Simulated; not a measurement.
The numbers below are computed, except where a source is named.
Q: Ionisation of neutral plutonium, [Rn] 5f6 7s2, to [Rn] 5f6 7s1 as the strength of local exchange is varied. Code: a radial shooting solver on a logarithmic mesh with Libxc functionals. Model: non-relativistic Kohn-Sham, Slater X-alpha exchange (alpha = 2/3 is LDA exchange), no correlation, spin-polarised, spherical densities, point nucleus; open shells are filled with parallel spins first (spin-orbit coupling, left out, can overturn this in heavy ions); relativity is left out, which matters for an element this heavy.

alpha  E(Pu) (hartree)  exchange (hartree)  IE (eV)  -e of the level emptied (eV)  <r> of it (bohr)
0.667      -26993.1240           -431.0830    4.213                    2.456 (7s)             5.042
0.752      -27048.1171           -487.0362    4.522                    2.782 (7s)             4.911
0.782      -27067.5539           -506.8388    4.634                    2.901 (7s)             4.866
0.822      -27093.4919           -533.2862    4.785                    3.062 (7s)             4.808
0.898      -27142.8439           -583.6750    5.080                    3.379 (7s)             4.703
0.971      -27190.3341           -632.2454    5.373                    3.696 (7s)             4.606
x          -27153.2455           -594.3062    5.144                    3.448 (7s)             4.681

Which alpha was used in the last row?

A: alpha = 0.914. NIST Atomic Spectra Database: 6.026 eV (measured). The central value is not met in this range of alpha. Relativity is left out here, which matters for elements this heavy. Open shells are spherical and high-spin; term and fine-structure splittings are not resolved.

Run times: 14 timed runs behind this needed 0.33 to 0.5 s of wall time each (median 0.41 s), on one thread (processor not recorded).
